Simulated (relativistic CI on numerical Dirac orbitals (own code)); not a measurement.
Slater and spin-orbit integrals, Ac⁶¹⁺

Method of calculation: Dirac-Coulomb-Breit CI, KLI orbitals optimised for each configuration, a model potential for QED, unscaled Slater integrals (own radial code, finite nucleus).

Slater integrals F^k, G^k are unscaled and averaged over j, outside the closed core [Ne]; ζ comes from projecting the Hamiltonian with its Breit term on Σ l·s of the shell.

- 3s2 3p6 3d9 4s: ζ(3d) = 519660, G^2(3d,4s) = 81064 cm⁻¹; <r>(3d) = 0.1386, <r^2>(3d) = 0.0223, <r>(4s) = 0.296, <r^2>(4s) = 0.09886 (bohr units).
- 3s2 3p6 3d9 4p: ζ(3d) = 519740, F^2(3d,4p) = 244200, G^1(3d,4p) = 78122, G^3(3d,4p) = 79773, ζ(4p) = 1.4814e+06 cm⁻¹; <r>(3d) = 0.1386, <r^2>(3d) = 0.0223, <r>(4p) = 0.305, <r^2>(4p) = 0.1058 (bohr units).
- 3s2 3p6 3d9 4d: ζ(3d) = 519580, F^2(3d,4d) = 262130, F^4(3d,4d) = 134960, G^0(3d,4d) = 81299, G^2(3d,4d) = 106030, G^4(3d,4d) = 84467, ζ(4d) = 184900 cm⁻¹; <r>(3d) = 0.1386, <r^2>(3d) = 0.02232, <r>(4d) = 0.3002, <r^2>(4d) = 0.1033 (bohr units).

Averages of the first 10 configurations, taken without configuration mixing, which lowers the lowest level and can move excited configurations by several eV; other configurations of the list can lie among them:

```tsv
Configuration	Parity	States	Average energy above the lowest level (eV)
3s2 3p6 3d10	even	1	0.3
3s2 3p6 3d9 4s	even	20	2558.9
3s2 3p6 3d9 4p	odd	60	2878.6
3s2 3p6 3d9 4d	even	100	3202.2
3s2 3p5 3d10 4s	odd	12	3414.5
3s2 3p6 3d9 4f	odd	140	3440.1
3s2 3p5 3d10 4p	even	36	3734.5
3s2 3p6 3d8 4s2	even	45	5164.8
3s2 3p5 3d10 4d	odd	60	4057.1
3s2 3p6 3d8 4s 4p	odd	540	5476.2
```

The calculation behind this took 1.5 s of wall time on one thread (processor not recorded).
